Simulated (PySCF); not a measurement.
Finite-field polarisability of Si- (silicon, charge -1)

[Ne] 3s2 3p3, high-spin 4S determinant. All numbers are calculated (PySCF 2.14, no relativity, point nucleus, in dyall-acv3z (19s12p6d4f, 113 functions)). Frozen: [Ne]. Energy changes in a uniform field (μhartree):

| axis | F (au) | HF | MP2 | CCSD | CCSD(T) |
| --- | --- | --- | --- | --- | --- |
| x | 0.0013 | -96.111 | -95.879 | -97.383 | -98.784 |
| x | 0.0026 | -385.535 | -384.353 | -390.499 | -396.095 |

Derive α along x at CCSD(T) from the two fields.

With ΔE = −αF²/2 − γF⁴/24, α = −(16 ΔE(F) − ΔE(2F))/(6F²) = 116.8 bohr³.

And the mean polarisability at each level?

HF 113.6, MP2 113.4, CCSD 115.2, CCSD(T) 116.8 bohr³.

The polarisability of an anion needs two sets of diffuse s and p functions; this basis lacks them, so these values show the method and not the converged property.
